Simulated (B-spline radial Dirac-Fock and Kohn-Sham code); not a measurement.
# What relativity does to the binding energies of Rf⁺

System: rutherfordium as Rf⁺, [Rn] 5f14 6d1 7s2 (predicted ground configuration).

Both columns are ΔSCF binding energies of the configuration average from a B-spline atomic structure program: non-relativistic Hartree-Fock with a point nucleus, and Dirac-Fock with a finite nucleus and the Coulomb interaction alone, averaged over the two j levels with weights 2j+1.

| shell | Hartree-Fock (eV) | Dirac-Fock (eV) | shift (eV) | shift (%) |
| --- | --- | --- | --- | --- |
| 1s | 130279.0 | 157958.4 | +27679.44 | +21.25 |
| 2s | 23324.2 | 31162.6 | +7838.42 | +33.61 |
| 2p | 22631.2 | 25370.4 | +2739.16 | +12.10 |
| 3s | 6185.4 | 8244.0 | +2058.61 | +33.28 |
| 3p | 5838.3 | 6637.0 | +798.63 | +13.68 |
| 3d | 5196.4 | 5166.3 | -30.03 | -0.58 |
| 4s | 1702.6 | 2293.6 | +591.01 | +34.71 |
| 4p | 1534.1 | 1757.4 | +223.24 | +14.55 |
| 4d | 1220.3 | 1209.3 | -11.06 | -0.91 |
| 4f | 779.9 | 716.5 | -63.45 | -8.13 |
| 5s | 405.2 | 563.4 | +158.21 | +39.05 |
| 5p | 333.3 | 386.2 | +52.96 | +15.89 |
| 5d | 204.3 | 195.7 | -8.65 | -4.23 |
| 5f | 45.73 | 30.74 | -15.00 | -32.79 |
| 6s | 67.97 | 96.48 | +28.51 | +41.94 |
| 6p | 44.61 | 50.23 | +5.62 | +12.60 |
| 6d | 16.22 | 12.81 | -3.40 | -20.98 |
| 7s | 11.43 | 14.10 | +2.66 | +23.30 |

Relativity binds 1s, 2s, 2p, 3s, 3p, 4s, 4p, 5s, 5p, 6s, 6p, 7s more strongly, among those listed most of all 6s in relative terms, and 3d, 4d, 4f, 5d, 5f, 6d more weakly, because the contracted s and p shells screen the nucleus better.

Values without a named source are computed, but for edge energies of neutral atoms, which are taken from tables.
